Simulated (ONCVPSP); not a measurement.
# What one change does to a pseudopotential (francium (Fr), ONCV)

ONCVPSP 4.0.1 input, shortened (lines: element, Z, core and valence counts, functional; n l f; lmax; l rc ep ncon nbas qcut; lloc lpopt rc5 dvloc0; l nproj debl; icmod fcfact rcfact), PBE, scalar-relativistic:

```
  Fr 87.00   13    4        4      upf
    1    0    2.00
    2    0    2.00
    2    1    6.00
    3    0    2.00
    3    1    6.00
    3    2   10.00
    4    0    2.00
    4    1    6.00
    4    2   10.00
    4    3   14.00
    5    0    2.00
    5    1    6.00
    5    2   10.00
    6    0    2.00
    6    1    6.00
    7    0    0.50
    7    1    0.50
    2
    0    2.60    0.00    3    6    5.00
    1    3.05    0.00    5    8    4.50
    2    2.85    0.07    3    6    3.90
    4    5    2.20    3.00
    0    2    1.60
    1    2    1.30
    2    2    2.60
    3    4.00    1.05
```

In the d channel the program set the typed energies aside and used 0.050, 2.650 Ha.

All-electron outer shells of the reference configuration (PBE, scalar-relativistic, ld1.x):

```
shell  level (eV)  outermost node (bohr)  outermost maximum (bohr)
   5d      -58.39                   0.47                      0.90
   6s      -29.22                   0.88                      1.58
   6p      -12.95                   1.01                      1.93
   7s       -2.58                   2.12                      4.47
   7p       -0.97                   2.79                      7.09
```

Change: s: qcut 3.6.

Cutoffs: the cutoffs (Ha) at which the residual kinetic energy of the hardest occupied pseudo-wave falls to 1 and 0.1 mHa per electron; they do not see the model core or the augmentation charge, which bear on the density cutoff. Errors are all-electron minus pseudo energies relative to the spin-unpolarised reference configuration.

Problem. Predict the effect on cutoff, ghosts and configuration errors.

Solution. The potential gets softer (8.1 Ha and 9.8 Ha → 6.8 Ha and 8.6 Ha); the errors of the 4 common tests hardly move; the range in which the s phases agree narrows (upper end 4.3 → 2.8); neither file shows a bound ghost. The waves are optimised to have the least kinetic energy above qcut, so the cutoff follows it (qcut²/2 in Ha).

| quantity | base | changed |
| --- | --- | --- |
| cutoff, loose | 8.1 Ha | 6.8 Ha |
| cutoff, tight | 9.8 Ha | 8.6 Ha |
| loose cutoff by channel | s 8.1 Ha, p 6.8 Ha | s 5.0 Ha, p 6.8 Ha |
| bound ghosts | none | none |
| GHOST(+) flags under 300 eV | none | none |
| error for 6s2 6p6 7s1 7p0, meV [ΔE -0.79 eV] | 0.0 | -0.1 |
| error for 6s2 6p6 7s0 7p0, meV [ΔE 3.24 eV] | -0.2 | -0.3 |
| error for 6s2 6p6 7s0.5 7p0, meV [ΔE 0.74 eV] | -0.2 | -0.2 |
| error for 6s2 6p6 6d0.5 7s0.5 7p0, meV [ΔE 0.17 eV] | -1.2 | -1.2 |
| s: phases at 2.63 bohr within 0.05 rad from the reference energy up to (Ha; the scan ends near 5) | 4.3 | 2.8 |
| p: phases at 3.09 bohr within 0.05 rad from the reference energy up to (Ha; the scan ends near 5) | 3.5 | 3.5 |
| d: phases at 2.90 bohr within 0.05 rad from the reference energy up to (Ha; the scan ends near 5) | n/a | n/a |
| rms error of d²Exc/dni dnj with the model core, mHa | 1.76 | 1.32 |

Time and hardware: two timed runs behind this took 4.2 s of wall time each, on one thread (processor not recorded).
